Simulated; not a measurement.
Start from `C#C[BH][ZnH]` and change one atom or group to get `C#CBN`.

PBE0-D4/def2-TZVP geometries, multiplicity 1. Each molecule was computed in one conformer, which needn't be the lowest.

Scalar relativity is left out up to krypton.

| property | `C#C[BH][ZnH]` |
| --- | --- |
| size of the dipole moment (ωB97M-V/def2-TZVPP) / D | 1.00 |
| zero-point energy (PBE0-D4/def2-TZVP) / kJ/mol | 96.5 |
| HOMO energy (PBE0/def2-TZVPP) / eV | -6.78 |
| HOMO–LUMO gap (PBE/def2-TZVPP) / eV | 2.12 |
| size of the dipole moment (B3LYP/def2-TZVPP) / D | 1.08 |
| HOMO–LUMO gap (PBE0/def2-TZVPP) / eV | 4.07 |

(1) What does the change do to each property? (An estimate is asked.)

Answers

(1) The program gave:
| property | `C#CBN` | shift |
| --- | --- | --- |
| size of the dipole moment (ωB97M-V/def2-TZVPP) / D | 1.77 | 0.77 |
| zero-point energy (PBE0-D4/def2-TZVP) / kJ/mol | 156.1 | 59.6 |
| HOMO energy (PBE0/def2-TZVPP) / eV | -7.88 | -1.10 |
| HOMO–LUMO gap (PBE/def2-TZVPP) / eV | 4.97 | 2.85 |
| size of the dipole moment (B3LYP/def2-TZVPP) / D | 1.77 | 0.69 |
| HOMO–LUMO gap (PBE0/def2-TZVPP) / eV | 7.16 | 3.09 |

With PBE0 the HOMO falls by 1.10 eV and the LUMO rises by 1.99 eV, so the gap widens by about 3.09 eV. PBE moves the HOMO by -0.88 eV and ωB97M-V by -1.28 eV. The zero-point energy changes by 59.6 kJ/mol with +3 modes. Dipoles are sizes alone; their direction can turn.

B3LYP here is the variant with VWN-RPA as its local correlation; programs differ in this.

Positive LUMOs are unbound, so they and the gaps depend on the basis.

Wall times of runs on species here (7 to 8 atoms): PBE0-D4/def2-TZVPP single point (2 runs), 2 to 3.2 s each; B97M-V/def2-TZVPP single point (2 runs), 7 to 9.5 s each; wB97M-V/def2-TZVPP single point (2 runs), 8 to 12 s each; PBE0-D4/def2-TZVP relaxation (2 runs), 16 to 38 s each; PBE0-D4/def2-TZVP vibrational analysis (2 runs), 76 s to 1.8 min each. They ran on 2 threads of Arm Neoverse V1 or Arm Neoverse V2. The hosts were shared, so the times are rough. The program was a development build.
